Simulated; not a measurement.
Values are calculated unless marked as measured or tabulated.
Problem. Neutral radium, [Rn] 7s2. Code: a radial shooting solver on a logarithmic mesh with Libxc functionals. Model: non-relativistic Kohn-Sham, exchange-only PBE, spin-polarised, spherical densities, point nucleus. Every spin shell is full or empty, so the densities are truly spherical. Functionals are evaluated on that one density, not self-consistently. Rank these orbital-free kinetic functionals by their error against the exact value of the orbitals, and give that value: Thomas-Fermi, von Weizsacker, TF + vW/5, LC94, APBEK, Thakkar, Pearson, DePristo-Kress.

Solution. Exact: 23092.7 hartree. From best to worst, with 100 (|E| - |E exact|)/|E exact| (equal figures are ties): LC94 +0.04, APBEK +0.06, DePristo-Kress -0.19, Thakkar -0.79, Pearson -0.79, TF + vW/5 +2.39, Thomas-Fermi -4.46, von Weizsacker -65.72.

Timing: the calculation behind this took 0.25 s (wall time) on one thread (processor not recorded).
